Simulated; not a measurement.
The numbers below are computed, except where a source is named.
Ionisation ladder of einsteinium, from Es to Es21+. Each ion is in the ground configuration listed by NIST, and IE = E(next ion) - E(this ion). Code: a radial shooting solver on a logarithmic mesh with Libxc functionals. Model: Dirac Kohn-Sham, PBE, spin-unpolarised, spherical densities, finite nucleus; open shells fill j = l - 1/2 first; Fermi nuclear charge, rms radius 5.85 fm (estimated from 0.836 A^(1/3) + 0.57 fm).

species,configuration,E (hartree),"IE, Delta-SCF (eV)",-e(HOMO) (eV),HOMO,"IE, NIST (eV)",kind,error (eV)
Es,[Rn] 5f11 7s2,-33969.6740,6.665,3.508,5f7/2,6.368,exp.,+0.297
Es+,[Rn] 5f11 7s1,-33969.4291,12.457,9.445,7s1/2,12.2,semi-emp.,+0.257
Es2+,[Rn] 5f11,-33968.9713,25.078,17.908,5f7/2,22.7,semi-emp.,+2.378
Es3+,[Rn] 5f10,-33968.0497,40.530,32.544,5f7/2,38.8,semi-emp.,+1.730
Es4+,[Rn] 5f9,-33966.5603,57.395,48.748,5f7/2,54,theory,+3.295
Es5+,[Rn] 5f8,-33964.4511,75.459,66.240,5f7/2,71,theory,+4.459
Es6+,[Rn] 5f7,-33961.6780,94.584,84.854,5f7/2,97,theory,-2.416
Es7+,[Rn] 5f6,-33958.2021,117.16,106.84,5f5/2,113,theory,+4.3
Es8+,[Rn] 5f5,-33953.8967,138.38,126.24,6p3/2,137,theory,+1.4
Es9+,[Rn] 5f4,-33948.8114,141.06,143.80,6p3/2,157,theory,-15.9
Es10+,[Hg] 5f7 6p2,-33943.6276,163.39,152.44,5f7/2,180,theory,-16.6
Es11+,[Hg] 5f6 6p2,-33937.6231,188.52,177.04,5f5/2,206,theory,-17.5
Es12+,[Hg] 5f5 6p2,-33930.6951,211.98,200.13,5f5/2,231,theory,-19.0
Es13+,[Hg] 5f4 6p2,-33922.9050,243.72,223.95,5f5/2,252,theory,-8.3
Es14+,[Hg] 5f4 6p1,-33913.9484,262.70,244.91,5f5/2,270,theory,-7.3
Es15+,[Hg] 5f4,-33904.2943,278.94,266.23,5f5/2,294,theory,-15.1
Es16+,[Hg] 5f3,-33894.0435,304.79,291.76,5f5/2,317,theory,-12.2
Es17+,[Hg] 5f2,-33882.8425,331.29,317.94,5f5/2,342,theory,-10.7
Es18+,[Hg] 5f1,-33870.6676,358.42,344.75,5f5/2,367,theory,-8.6
Es19+,[Hg],-33857.4961,404.57,393.79,6s1/2,398,theory,+6.6
Es20+,[Xe] 4f14 5d10 6s1,-33842.6283,426.29,415.39,6s1/2,421,theory,+5.3
Es21+,[Xe] 4f14 5d10,-33826.9624,576.25,560.47,5d5/2,576,theory,+0.2

Reference values: NIST Atomic Spectra Database (exp. = measured, semi-emp. = semi-empirical, theory = theoretical value adopted there). Errors are taken from the NIST values before rounding. The ionisation energy per charge of the ion left behind rises most, in proportion, at Es2+ ([Rn] 5f11), from 6.228 to 8.359 eV. Against the entries that are not theoretical the mean signed error is +5.4 % and the largest +10.5 %. Spin polarisation and multiplet splitting are left out, so open shells lie too high by an amount that depends on their filling.

Beside tabulated values, note that spin-unpolarised runs miss the spin-polarisation part of the exchange energy of open shells.

Time and hardware: 23 timed runs behind this took 0.17 to 0.24 s of wall time each (median 0.2 s), on one thread (processor not recorded).
